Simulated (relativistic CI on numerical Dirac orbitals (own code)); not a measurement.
**One change at a time: Rn20+**

Base calculation: Dirac-Coulomb-Breit CI, KLI orbitals optimised for each configuration, model QED, unscaled Slater integrals.

CI space (outside the closed core [Kr] 4d10): 4f14.5s2.5p4, 4f14.5s.5p5, 4f14.5s2.5p3.5d, 4f14.5p6, 4f14.5s.5p4.5d, 4f14.5s2.5p3.5f, 4f13.5s2.5p5, 4f14.5s.5p4.5f, 4f14.5s2.5p3.5g, 4f14.5s2.5p3.6s, 4f14.5p5.5d, 4f14.5s.5p3.5d2, 4f14.5s.5p4.5g, 4f14.5s2.5p2.5d.5f, 4f14.5s2.5p3.6p, 4f13.5s2.5p4.5d, 4f14.5p5.6s, 4f14.5s.5p4.6s, 4f14.5s2.5p3.6d, 4f14.5s.5p3.5d.6s, 4f14.5s2.5p2.5f.6s, 4f14.5s2.5p2.5d2, 4f14.5s2.5p.5d3, 4f14.5s.5p2.5d3, 4f14.5s2.5p.5d2.5f, 4f14.5s.5p2.5d2.5f, 4f14.5p4.5d2, 4f14.5p3.5d3, 4f14.5p3.5d2.5f, 4f13.5p5.5d2, 4f14.5s2.5p2.5d.6s, 4f14.5s2.5p.5d2.6s, 4f14.5s.5p2.5d2.6s, 4f14.5s2.5p.5d.5f.6s, 4f14.5s.5p2.5d.5f.6s, 4f14.5p5.5f, 4f13.5p6.5f, 4f14.5s2.5p2.6s2, 4f14.5s2.5p.5d.6s2, 4f14.5s.5p2.5d.6s2, 4f14.5s2.5p.5f.6s2, 4f14.5s.5p2.5f.6s2. Double excitations out of closed p, d and f shells are left out; levels of such configurations are missing from the list, as are those of other unlisted configurations, and high levels can miss mixing partners. These lack a partner that the ground configuration has and come out too high: 4f13.5s2.5p4.5d, 4f14.5s2.5p3.5g, 4f14.5s.5p4.5g, 4f14.5s2.5p3.6p, 4f14.5s2.5p3.6d.

Variants: (1) valence Slater integrals scaled by 0.9; (2) QED terms removed; (3) configuration mixing switched off. Shifts of the energy above 4f14.5s2.5p4 3P_2, in cm⁻¹, for the lowest level and the first level of each name with at least 55 % of one term (blank where a level changes its place among those of its configuration and J or its character, or is not in the variant):

```csv
Level,Base,Δ(1),Δ(2),Δ(3)
4f14.5s2.5p4 3P_2,0,0,0,0
4f14.5s2.5p4 1S_0,39703,-3705,+9,+1273
4f14.5s2.5p4 3P_1,317206,+1337,-192,+2079
4f14.5s2.5p4 1D_2,337348,-577,-187,+3710
4f14.5s2.5p4 3P_0,671337,-689,-351,+7340
4f14.5s2.5p3.5d 3P°_0,672811,+1999,+713,+526
4f14.5s2.5p3.5d 3G°_5,1050800,+2576,+387,+3063
4f13.5s2.5p5 3F_4,1178768,-2831,-1317,-19307
4f13.5s2.5p5 3G_5,1188410,-3924,-1318,-19697
4f13.5s2.5p5 1D_2,1204953,-5520,-1317,-19728
4f13.5s2.5p5 3D_1,1255987,-5107,-1517,-19349
```

At this charge energies of transitions that change n are usually good to better than 1 %, and those within a shell (Δn = 0) to a few per cent.

Ionisation energy from the two ground configurations alone: base 530.748 eV. The NIST ASD value (theoretical) is 550 eV. The gap of more than 2 % comes from missing correlation, or from a tabulated value that is itself an estimate.

LS names give the leading component of a level, which can be under half, so a name can repeat, a term be missing and a line seem to break the LS rules.

Time and hardware: 4 timed runs behind this took 14 to 18 s of wall time each, on one thread of Arm Neoverse V1. The hosts were shared with other jobs.
